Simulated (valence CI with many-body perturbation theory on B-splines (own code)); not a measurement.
# Energy levels of Am⁵⁺

Calculated by valence CI with perturbative core correlation (CI+MBPT): four valence electrons over a frozen Dirac-Fock core [Rn], radial functions for each j: 8 s, 8 p, 9 d, 9 f, 6 g, 3 h, 2 i, with the one-electron correlation potential Σ1 (screened to all orders), the two-electron term Σ2, the three-electron term Σ3, Breit, model QED; the open f shell's mean field enters the energy denominators; selected single and double excitations, second order for the rest, scaled by the run's own slope (own B-spline code, finite nucleus).

With an open or low-lying f shell, different configurations can be misplaced against each other by up to about 5,000 cm⁻¹. No measured spectrum was set against this ion. As an estimate, terms of the open shell hold to a few per cent of their energy, and close levels can change places. Core correlation moves these levels by up to 6100 cm⁻¹, and in measured spectra 5 to 20 % of such shifts remained as error; rates that hang on mixing are uncertain with them. Among the levels kept, up to 350 cm⁻¹ of a level comes from second order outside the variational space, and about a tenth of that is noise between levels of different J, which matters for small intervals. Only levels of the ground parity were solved; by the run's estimate the other parity begins above the list, which can be wrong where configurations are misplaced.

Levels 46 to 66 of 66, with energies above the lowest level, (5f5/2^4) J=4. "Leading %" is the weight of the configuration and term that name the level; weights of strongly mixed levels are sums over their largest components and can fall short. In the jj column 3d3/2^4 stands for four electrons in 3d with j = 3/2. Lifetimes count E1, E2, E3, M1 and M2 decay at the calculated energies, and are blank where another channel may lead or the interval is too uncertain; long ones can be off by a factor of two.

```tsv
No.	Configuration	Term	J	E (cm⁻¹)	Leading %	Leading jj	Second component	Lifetime
46	5f4	5D	4	39698	36	5f5/2^2 5f7/2^2 (77 %)	35 % 5f4 3H	34.4 ms
47	5f4	3F	2	40311	41	5f5/2 5f7/2^3 (79 %)	35 % 5f4 3P	18.1 ms
48	5f4	3D	1	40708	56	5f5/2 5f7/2^3 (95 %)	34 % 5f4 3P	15.1 ms
49	5f4	3G	5	40709	31	5f5/2 5f7/2^3 (57 %)	30 % 5f4 3I	21.8 ms
50	5f4	3K	6	41277	35	5f5/2^3 5f7/2 (44 %)	21 % 5f4 3H	42.6 ms
51	5f4	3H	5	42036	64	5f5/2^2 5f7/2^2 (84 %)	21 % 5f4 3G	80.0 ms
52	5f4	3F	3	42054	59	5f5/2 5f7/2^3 (76 %)	24 % 5f4 3D	22.1 ms
53	5f4	3L	9	42837	62	5f5/2 5f7/2^3 (97 %)	37 % 5f4 3M	39.1 ms
54	5f4	3H	4	43143	46	5f5/2^3 5f7/2 (48 %)	26 % 5f4 1G	28.7 ms
55	5f4	3G	3	44135	62	5f5/2^2 5f7/2^2 (56 %)	17 % 5f4 3F	39.4 ms
56	5f4	3H	6	45164	29	5f5/2^2 5f7/2^2 (43 %)	25 % 5f4 3K	45.1 ms
57	5f4	3G	4	45484	55	5f5/2^2 5f7/2^2 (59 %)	19 % 5f4 3F	28.2 ms
58	5f4	3G	5	46646	57	5f5/2 5f7/2^3 (47 %)	32 % 5f4 3H	22.1 ms
59	5f4	3P	0	46661	55	5f5/2^2 5f7/2^2 (62 %)	28 % 5f4 5D	11.8 ms
60	5f4	3F	2	47020	70	5f5/2^2 5f7/2^2 (55 %)	18 % 5f4 1D	40.7 ms
61	5f4	1G	4	47138	43	5f5/2 5f7/2^3 (50 %)	33 % 5f4 3H	21.9 ms
62	5f4	3I	5	47736	54	5f5/2^2 5f7/2^2 (45 %)	32 % 5f4 3H	22.1 ms
63	5f4	3K	7	47752	44	5f5/2^2 5f7/2^2 (49 %)	28 % 5f4 3I	40.7 ms
64	5f4	3K	8	48419	52	5f5/2^2 5f7/2^2 (56 %)	33 % 5f4 1L	26.0 ms
65	5f4	1K	7	48730	39	5f5/2^2 5f7/2^2 (57 %)	30 % 5f4 3I	
66	5f4	1D	2	48913	65	5f5/2 5f7/2^3 (74 %)	15 % 5f4 3D	17.7 ms
```

Where two levels of one J and parity lie close, their mixing, g and order are uncertain.

Time and hardware: the run behind this took 10 min on one thread of Intel Xeon at 2.3 GHz. The host was shared with other jobs.
